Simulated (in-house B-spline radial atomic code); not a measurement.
Ionisation energies with and without relativity, with size and susceptibility from the Dirac run. Dirac energy differences include first-order Breit, QED and recoil terms. NIST's values go from ground level to ground level; the uncertainty of those that are theory runs from under 0.1 % in few-electron ions to several per cent in heavy many-electron ones. Computed with an all-electron radial atomic-structure program (B-spline basis): non-relativistic Hartree-Fock and Dirac-Hartree-Fock, averages of the configuration (point nuclei without relativity, finite nuclei with it).

```json
{"ion": "Cs2+", "configuration": "[Kr] 4d10 5s2 5p5", "configuration after": "[Kr] 4d10 5s2 5p4", "ionisation non-relativistic (eV)": "32.99", "ionisation Dirac Breit and QED (eV)": "33.19", "tabulated value (eV)": "33.195", "tabulated kind": "semi-empirical", "radius at density 0.001 (bohr)": "3.821", "diamagnetic susceptibility (10⁻⁶ cm³/mol)": "-34.798"}
{"ion": "Ba2+", "configuration": "[Kr] 4d10 5s2 5p6", "configuration after": "[Kr] 4d10 5s2 5p5", "ionisation non-relativistic (eV)": "35.35", "ionisation Dirac Breit and QED (eV)": "35.58", "tabulated value (eV)": "35.8438", "tabulated kind": "measured", "radius at density 0.001 (bohr)": "3.751", "diamagnetic susceptibility (10⁻⁶ cm³/mol)": "-35.088"}
{"ion": "La2+", "configuration": "[Xe] 5d1", "configuration after": "[Kr] 4d10 5s2 5p6", "ionisation non-relativistic (eV)": "?", "ionisation Dirac Breit and QED (eV)": "?", "tabulated value (eV)": "?", "tabulated kind": "measured", "radius at density 0.001 (bohr)": "?", "diamagnetic susceptibility (10⁻⁶ cm³/mol)": "?"}
{"ion": "Ce2+", "configuration": "[Xe] 4f2", "configuration after": "[Xe] 4f1", "ionisation non-relativistic (eV)": "20.36", "ionisation Dirac Breit and QED (eV)": "17.23", "tabulated value (eV)": "20.1974", "tabulated kind": "semi-empirical", "radius at density 0.001 (bohr)": "3.665", "diamagnetic susceptibility (10⁻⁶ cm³/mol)": "-34.229"}
{"ion": "Pr2+", "configuration": "[Xe] 4f3", "configuration after": "[Xe] 4f2", "ionisation non-relativistic (eV)": "21.26", "ionisation Dirac Breit and QED (eV)": "18.02", "tabulated value (eV)": "21.6237", "tabulated kind": "measured", "radius at density 0.001 (bohr)": "3.621", "diamagnetic susceptibility (10⁻⁶ cm³/mol)": "-33.67"}
{"ion": "Nd2+", "configuration": "[Xe] 4f4", "configuration after": "[Xe] 4f3", "ionisation non-relativistic (eV)": "22.05", "ionisation Dirac Breit and QED (eV)": "18.68", "tabulated value (eV)": "22.09", "tabulated kind": "semi-empirical", "radius at density 0.001 (bohr)": "3.578", "diamagnetic susceptibility (10⁻⁶ cm³/mol)": "-33.099"}
{"ion": "Pm2+", "configuration": "[Xe] 4f5", "configuration after": "[Xe] 4f4", "ionisation non-relativistic (eV)": "22.73", "ionisation Dirac Breit and QED (eV)": "19.23", "tabulated value (eV)": "22.44", "tabulated kind": "semi-empirical", "radius at density 0.001 (bohr)": "3.537", "diamagnetic susceptibility (10⁻⁶ cm³/mol)": "-32.531"}
{"ion": "Sm2+", "configuration": "[Xe] 4f6", "configuration after": "[Xe] 4f5", "ionisation non-relativistic (eV)": "23.34", "ionisation Dirac Breit and QED (eV)": "19.68", "tabulated value (eV)": "23.55", "tabulated kind": "semi-empirical", "radius at density 0.001 (bohr)": "3.498", "diamagnetic susceptibility (10⁻⁶ cm³/mol)": "-31.972"}
{"ion": "Eu2+", "configuration": "[Xe] 4f7", "configuration after": "[Xe] 4f6", "ionisation non-relativistic (eV)": "23.87", "ionisation Dirac Breit and QED (eV)": "20.05", "tabulated value (eV)": "24.84", "tabulated kind": "semi-empirical", "radius at density 0.001 (bohr)": "3.46", "diamagnetic susceptibility (10⁻⁶ cm³/mol)": "-31.426"}
{"ion": "Gd2+", "configuration": "[Xe] 4f7 5d1", "configuration after": "[Xe] 4f7", "ionisation non-relativistic (eV)": "19.56", "ionisation Dirac Breit and QED (eV)": "18.92", "tabulated value (eV)": "20.54", "tabulated kind": "semi-empirical", "radius at density 0.001 (bohr)": "3.707", "diamagnetic susceptibility (10⁻⁶ cm³/mol)": "-33.677"}
{"ion": "Tb2+", "configuration": "[Xe] 4f9", "configuration after": "[Xe] 4f8", "ionisation non-relativistic (eV)": "24.75", "ionisation Dirac Breit and QED (eV)": "20.59", "tabulated value (eV)": "21.82", "tabulated kind": "semi-empirical", "radius at density 0.001 (bohr)": "3.391", "diamagnetic susceptibility (10⁻⁶ cm³/mol)": "-30.38"}
{"ion": "Dy2+", "configuration": "[Xe] 4f10", "configuration after": "[Xe] 4f9", "ionisation non-relativistic (eV)": "25.11", "ionisation Dirac Breit and QED (eV)": "20.77", "tabulated value (eV)": "22.89", "tabulated kind": "semi-empirical", "radius at density 0.001 (bohr)": "3.359", "diamagnetic susceptibility (10⁻⁶ cm³/mol)": "-29.881"}
{"ion": "Ho2+", "configuration": "[Xe] 4f11", "configuration after": "[Xe] 4f10", "ionisation non-relativistic (eV)": "25.42", "ionisation Dirac Breit and QED (eV)": "20.89", "tabulated value (eV)": "22.79", "tabulated kind": "semi-empirical", "radius at density 0.001 (bohr)": "3.328", "diamagnetic susceptibility (10⁻⁶ cm³/mol)": "-29.397"}
{"ion": "Er2+", "configuration": "[Xe] 4f12", "configuration after": "[Xe] 4f11", "ionisation non-relativistic (eV)": "25.69", "ionisation Dirac Breit and QED (eV)": "20.97", "tabulated value (eV)": "22.7", "tabulated kind": "semi-empirical", "radius at density 0.001 (bohr)": "3.298", "diamagnetic susceptibility (10⁻⁶ cm³/mol)": "-28.928"}
{"ion": "Tm2+", "configuration": "[Xe] 4f13", "configuration after": "[Xe] 4f12", "ionisation non-relativistic (eV)": "25.91", "ionisation Dirac Breit and QED (eV)": "21.00", "tabulated value (eV)": "23.66", "tabulated kind": "semi-empirical", "radius at density 0.001 (bohr)": "3.27", "diamagnetic susceptibility (10⁻⁶ cm³/mol)": "-28.475"}
{"ion": "Yb2+", "configuration": "[Xe] 4f14", "configuration after": "[Xe] 4f13", "ionisation non-relativistic (eV)": "?", "ionisation Dirac Breit and QED (eV)": "?", "tabulated value (eV)": "?", "tabulated kind": "semi-empirical", "radius at density 0.001 (bohr)": "?", "diamagnetic susceptibility (10⁻⁶ cm³/mol)": "?"}
{"ion": "Lu2+", "configuration": "[Xe] 4f14 6s1", "configuration after": "[Xe] 4f14", "ionisation non-relativistic (eV)": "18.71", "ionisation Dirac Breit and QED (eV)": "19.94", "tabulated value (eV)": "20.9594", "tabulated kind": "measured", "radius at density 0.001 (bohr)": "4.128", "diamagnetic susceptibility (10⁻⁶ cm³/mol)": "-34.173"}
{"ion": "Hf2+", "configuration": "[Xe] 4f14 5d2", "configuration after": "[Xe] 4f14 5d1", "ionisation non-relativistic (eV)": "21.52", "ionisation Dirac Breit and QED (eV)": "20.70", "tabulated value (eV)": "22.55", "tabulated kind": "tabulated theory", "radius at density 0.001 (bohr)": "3.711", "diamagnetic susceptibility (10⁻⁶ cm³/mol)": "-31.715"}
{"ion": "Ta2+", "configuration": "[Xe] 4f14 5d3", "configuration after": "[Xe] 4f14 5d2", "ionisation non-relativistic (eV)": "23.22", "ionisation Dirac Breit and QED (eV)": "22.34", "tabulated value (eV)": "23.1", "tabulated kind": "tabulated theory", "radius at density 0.001 (bohr)": "3.74", "diamagnetic susceptibility (10⁻⁶ cm³/mol)": "-32.55"}
{"ion": "W2+", "configuration": "[Xe] 4f14 5d4", "configuration after": "[Xe] 4f14 5d3", "ionisation non-relativistic (eV)": "24.90", "ionisation Dirac Breit and QED (eV)": "23.97", "tabulated value (eV)": "26", "tabulated kind": "semi-empirical", "radius at density 0.001 (bohr)": "3.721", "diamagnetic susceptibility (10⁻⁶ cm³/mol)": "-33.04"}
{"ion": "Re2+", "configuration": "[Xe] 4f14 5d5", "configuration after": "[Xe] 4f14 5d4", "ionisation non-relativistic (eV)": "26.57", "ionisation Dirac Breit and QED (eV)": "25.59", "tabulated value (eV)": "27", "tabulated kind": "tabulated theory", "radius at density 0.001 (bohr)": "3.682", "diamagnetic susceptibility (10⁻⁶ cm³/mol)": "-33.298"}
{"ion": "Os2+", "configuration": "[Xe] 4f14 5d6", "configuration after": "[Xe] 4f14 5d5", "ionisation non-relativistic (eV)": "28.25", "ionisation Dirac Breit and QED (eV)": "27.20", "tabulated value (eV)": "25", "tabulated kind": "tabulated theory", "radius at density 0.001 (bohr)": "3.631", "diamagnetic susceptibility (10⁻⁶ cm³/mol)": "-33.394"}
{"ion": "Ir2+", "configuration": "[Xe] 4f14 5d7", "configuration after": "[Xe] 4f14 5d6", "ionisation non-relativistic (eV)": "29.93", "ionisation Dirac Breit and QED (eV)": "28.83", "tabulated value (eV)": "28", "tabulated kind": "tabulated theory", "radius at density 0.001 (bohr)": "3.577", "diamagnetic susceptibility (10⁻⁶ cm³/mol)": "-33.373"}
{"ion": "Pt2+", "configuration": "[Xe] 4f14 5d8", "configuration after": "[Xe] 4f14 5d7", "ionisation non-relativistic (eV)": "31.62", "ionisation Dirac Breit and QED (eV)": "30.45", "tabulated value (eV)": "29", "tabulated kind": "tabulated theory", "radius at density 0.001 (bohr)": "3.52", "diamagnetic susceptibility (10⁻⁶ cm³/mol)": "-33.265"}
{"ion": "Au2+", "configuration": "[Xe] 4f14 5d9", "configuration after": "[Xe] 4f14 5d8", "ionisation non-relativistic (eV)": "33.31", "ionisation Dirac Breit and QED (eV)": "32.09", "tabulated value (eV)": "30", "tabulated kind": "tabulated theory", "radius at density 0.001 (bohr)": "3.464", "diamagnetic susceptibility (10⁻⁶ cm³/mol)": "-33.095"}
{"ion": "Hg2+", "configuration": "[Xe] 4f14 5d10", "configuration after": "[Xe] 4f14 5d9", "ionisation non-relativistic (eV)": "35.02", "ionisation Dirac Breit and QED (eV)": "33.74", "tabulated value (eV)": "34.49", "tabulated kind": "measured", "radius at density 0.001 (bohr)": "3.408", "diamagnetic susceptibility (10⁻⁶ cm³/mol)": "-32.877"}
{"ion": "Tl2+", "configuration": "[Xe] 4f14 5d10 6s1", "configuration after": "[Xe] 4f14 5d10", "ionisation non-relativistic (eV)": "?", "ionisation Dirac Breit and QED (eV)": "?", "tabulated value (eV)": "?", "tabulated kind": "measured", "radius at density 0.001 (bohr)": "?", "diamagnetic susceptibility (10⁻⁶ cm³/mol)": "?"}
{"ion": "Pb2+", "configuration": "[Xe] 4f14 5d10 6s2", "configuration after": "[Xe] 4f14 5d10 6s1", "ionisation non-relativistic (eV)": "26.10", "ionisation Dirac Breit and QED (eV)": "29.78", "tabulated value (eV)": "31.9373", "tabulated kind": "measured", "radius at density 0.001 (bohr)": "3.728", "diamagnetic susceptibility (10⁻⁶ cm³/mol)": "-36.468"}
{"ion": "Bi2+", "configuration": "[Xe] 4f14 5d10 6s2 6p1", "configuration after": "[Xe] 4f14 5d10 6s2", "ionisation non-relativistic (eV)": "22.59", "ionisation Dirac Breit and QED (eV)": "23.09", "tabulated value (eV)": "25.57075", "tabulated kind": "measured", "radius at density 0.001 (bohr)": "3.966", "diamagnetic susceptibility (10⁻⁶ cm³/mol)": "-39.587"}
{"ion": "Po2+", "configuration": "[Xe] 4f14 5d10 6s2 6p2", "configuration after": "[Xe] 4f14 5d10 6s2 6p1", "ionisation non-relativistic (eV)": "24.52", "ionisation Dirac Breit and QED (eV)": "25.07", "tabulated value (eV)": "27.3", "tabulated kind": "semi-empirical", "radius at density 0.001 (bohr)": "4.05", "diamagnetic susceptibility (10⁻⁶ cm³/mol)": "-41.819"}
{"ion": "At2+", "configuration": "[Xe] 4f14 5d10 6s2 6p3", "configuration after": "[Xe] 4f14 5d10 6s2 6p2", "ionisation non-relativistic (eV)": "26.46", "ionisation Dirac Breit and QED (eV)": "27.08", "tabulated value (eV)": "26.58", "tabulated kind": "semi-empirical", "radius at density 0.001 (bohr)": "4.059", "diamagnetic susceptibility (10⁻⁶ cm³/mol)": "-43.429"}
{"ion": "Rn2+", "configuration": "[Xe] 4f14 5d10 6s2 6p4", "configuration after": "[Xe] 4f14 5d10 6s2 6p3", "ionisation non-relativistic (eV)": "28.43", "ionisation Dirac Breit and QED (eV)": "29.12", "tabulated value (eV)": "29.4", "tabulated kind": "semi-empirical", "radius at density 0.001 (bohr)": "4.033", "diamagnetic susceptibility (10⁻⁶ cm³/mol)": "-44.591"}
```

Task: Fill in the row of La2+.

Result: ionisation non-relativistic (eV): 18.68; ionisation Dirac Breit and QED (eV): 18.10; tabulated value (eV): 19.1773; radius at density 0.001 (bohr): 3.944; diamagnetic susceptibility (10⁻⁶ cm³/mol): -37.963.

Task: Fill in the row of Yb2+.

Result: ionisation non-relativistic (eV): 26.10; ionisation Dirac Breit and QED (eV): 20.99; tabulated value (eV): 25.053; radius at density 0.001 (bohr): 3.243; diamagnetic susceptibility (10⁻⁶ cm³/mol): -28.037.

Task: Fill in the row of Tl2+.

Result: ionisation non-relativistic (eV): 24.51; ionisation Dirac Breit and QED (eV): 28.11; tabulated value (eV): 29.852; radius at density 0.001 (bohr): 3.627; diamagnetic susceptibility (10⁻⁶ cm³/mol): -34.868.

Timing: 128 timed runs behind this took 0.06 to 2.2 s of wall time each (median 0.68 s), on one thread (processor not recorded).
